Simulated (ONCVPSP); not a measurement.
**B: ONCV pseudisation with PBE, scalar-relativistic reference atom.**

ONCVPSP 4.0.1 input, shortened (lines: element, Z, core and valence counts, functional; n l f; lmax; l rc ep ncon nbas qcut; lloc lpopt rc5 dvloc0; l nproj debl; icmod fcfact rcfact), PBE, scalar-relativistic:

```
  B 5.00    1    2        4      upf
    1    0    2.00
    2    0    2.00
    2    1    0.75
    1
    0    1.65    0.00    4    7    4.30
    1    3.95    0.00    3    8    3.60
    4    5    1.15    1.00
    0    2    2.30
    1    2    1.80
    2    0.40    0.95
```

All-electron outer shells of the reference configuration (PBE, scalar-relativistic, ld1.x):

| shell | level (eV) | outermost node (bohr) | outermost maximum (bohr) |
| --- | --- | --- | --- |
| 1s | -183.33 | – | 0.21 |
| 2s | -11.69 | 0.46 | 1.50 |
| 2p | -5.74 | – | 1.53 |

What the tests gave:

```json
{
 "Cutoffs needed": "9.2 Ha and 36 Ha (the cutoffs (Ha) at which the residual kinetic energy of the hardest occupied pseudo-wave falls to 1 and 0.1 mHa per electron)",
 "Ghost test": "no bound ghost flagged; no localised positive-energy state flagged",
 "Largest excitation error": "+604 meV (all-electron minus pseudo) for 2s1 2p0, out of 4 test configurations",
 "rms error of d²Exc/dni dnj": "1.46 mHa without and 1.63 mHa with the model core"
}
```

Generation and tests took about 2.6 s on one core of a shared server CPU.
